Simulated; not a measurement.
A geometry optimisation was started from the structure below. GeF3(CH3), start shape: square planar, trans C/F, F/F.

```xyz
8

Ge     0.0000     0.9126     0.0000
F      1.8105     0.9126     0.0000
F      0.0000     2.7231     0.0000
F     -1.8105     0.9126     0.0000
C      0.0000    -1.0923     0.0000
H      0.0000    -1.4562     1.0275
H     -0.8898    -1.4562    -0.5137
H      0.8898    -1.4562    -0.5137
```
Charge 0, spin multiplicity 1.

Question: Does this structure survive relaxation with PBE0/def2-TZVP, restricted, and what comes out?

Answer: After 14 energy evaluations the energy has fallen by 224.3 kJ/mol and the intended bonds are there, in a shape that is tetrahedral. The end point (C3v): minimum.

Final geometry:
```xyz
8

Ge     0.0000     0.8180     0.1746
F      1.3636     1.3158     1.0860
F      0.0000     1.8090    -1.2238
F     -1.3636     1.3158     1.0860
C      0.0000    -1.0513    -0.2244
H      0.0000    -1.6175     0.7064
H     -0.8908    -1.2949    -0.8023
H      0.8908    -1.2949    -0.8023
```

Bonds are judged by distance (1.2 times the sum of covalent radii, 1.32 for bridging hydrogen, 1.5 where pieces are held stiffly; atoms across a flat four-ring of two O, N, S or halogen bridges, and doubly bridged s-block atoms, are not joined).
